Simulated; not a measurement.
Values are calculated unless marked as measured or tabulated.
All-electron atom: the lawrencium ion Lr99+ in [He] 2s2. Level of theory: Dirac Kohn-Sham, exchange-only PBE, spin-unpolarised, spherical densities, finite nucleus; Fermi nuclear charge, rms radius 5.95 fm (estimated from 0.836 A^(1/3) + 0.57 fm) (a radial shooting solver on a logarithmic mesh with Libxc functionals).

Unscreened Slater integrals over Kohn-Sham orbitals (eV). Large and small components are both included.

integral,value
"F0(2s1/2,2s1/2)",547.33
"F0(2s1/2,1s1/2)",819.45
"G0(2s1/2,1s1/2)",121.85
"F0(1s1/2,1s1/2)",2318.4

Run time: the run behind this took 0.01 s of wall time on one thread (processor not recorded).
